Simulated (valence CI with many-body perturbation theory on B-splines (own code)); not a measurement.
**Which ion has this spectrum?**

A relativistic CI+MBPT calculation for an atom or ion with 13 electrons gives these levels (eV):

```csv
J,Parity,E,g
1/2,odd,0.0,0.64
1/2,even,233.5,2.03
3/2,odd,944.5,1.31
3/2,even,1136.9,1.60
5/2,even,1161.1,1.32
3/2,even,1183.8,0.97
1/2,even,1200.2,1.29
3/2,even,1249.4,0.83
3/2,odd,1403.2,0.70
3/2,odd,1423.7,1.07
5/2,odd,1430.7,1.00
5/2,even,1435.9,1.18
1/2,odd,1466.5,0.41
3/2,odd,1480.5,1.26
```

The energies are calculated, and their last digits are not significant.

(1) Which is it?
A. Pa78+
B. Th77+
C. Np80+
D. Ra75+

Answers

(1) B. Th77+, ground level (3s^2 3p1/2) J=1/2.

Timing: the calculation behind this needed 83 s of wall time on one thread of Arm Neoverse V2. The host was shared with other jobs, which can slow a run.
